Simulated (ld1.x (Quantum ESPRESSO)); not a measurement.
Plane-wave convergence, TM potential for Co

* Element: Co (Z = 27)
* Generator: ld1.x (Quantum ESPRESSO) 7.5
* Type: norm-conserving Troullier–Martins (Kleinman–Bylander form)
* Functional: PW91
* Relativity: scalar-relativistic
* Frozen core: [Ne] 3s2
* Valence charge: 15
* Reference configuration: 3p6 3d7 4s2 4p0
* Partial waves: 3p (bound): rc 0.75 bohr; 3d (bound): rc 1.60 bohr; 4s (bound): rc 2.55 bohr
* Local potential: the s channel
* Core correction: Bessel-smoothed model core inside 0.55 bohr

The pseudo-atom Hamiltonian at the reference potential is diagonalised in spherical Bessel functions j_l(qr) that vanish at 20 bohr, with q² up to the cutoff. All-electron valence levels (Ry): 3p -4.8278, 4p -0.0976, 3d -0.6087, 4s -0.4063.

Q: How do the lowest levels (Ry) of each channel move with the cutoff, and are there ghosts?

A:

```tsv
cutoff (Ry)	p #1	p #2	d #1	d #2	s #1	s #2	f #1	Σ f·Δε (mRy)
8	-0.4811	0.0124	0.0638	0.1397	-0.4038	0.0045	0.1174	30792.0
25	-3.7340	-0.0571	0.0635	0.1389	-0.4062	0.0042	0.1174	11268.5
50	-4.7749	-0.0626	-0.1976	0.0677	-0.4063	0.0042	0.1174	3194.8
100	-4.8115	-0.0628	-0.6075	0.0658	-0.4063	0.0042	0.1174	105.8
180	-4.8273	-0.0628	-0.6086	0.0658	-0.4063	0.0042	0.1174	3.7
400	-4.8278	-0.0628	-0.6086	0.0658	-0.4063	0.0042	0.1174	0.0
```

Result: no extra level below or beside the all-electron valence levels (p, d, s, f tested); 10 mRy is reached at 160 Ry and 1 mRy at 300 Ry.

Its largest configuration-test error is -1602 meV.

Run time: the run behind this took 2.9 s on one thread (processor not recorded).
